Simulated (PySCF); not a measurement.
The PySCF input:
```python
from pyscf import gto, scf, solvent

mol = gto.Mole()
mol.atom = '''
    C    -1.154129   -0.133685   -0.004759
    O    -0.726708   -1.119467    0.601489
    O     0.009632    0.801733   -0.467424
    C     1.286913    0.412188   -0.148326
    H     1.794436    1.158845    0.491028
    H     1.240270   -0.545558    0.407536
    H     1.905198    0.257566   -1.052575
'''
mol.basis = '6-31g*'
mol.charge = -1
mol.spin = 0
mol.verbose = 4
mol.build()

mf = scf.RHF(mol)
mf = mf.PCM()
mf.with_solvent.method = 'IEF-PCM'
mf.with_solvent.eps = 19.264
mf.with_solvent.vdw_scale = 1.4
mf.kernel()
mf.analyze()
```

Question: What nuclear repulsion energy does HF/6-31G*, IEF-PCM(2-propanol) (PySCF) give?

Answer: 110.6590 Eh

Question: Predict the HOMO energy from HF/6-31G*, IEF-PCM(2-propanol).

Answer: -7.34 eV

Question: Estimate the number of basis functions that HF/6-31G*, IEF-PCM(2-propanol) returns for this input.

Answer: 62

Question: What total energy does HF/6-31G*, IEF-PCM(2-propanol) give?

Answer: -227.2188 Eh

Question: Estimate the HOMO-LUMO gap that HF/6-31G*, IEF-PCM(2-propanol) returns for this input.

Answer: 14.63 eV

Question: Roughly what does it cost on one core?

Answer: around 14 core-seconds (rough).
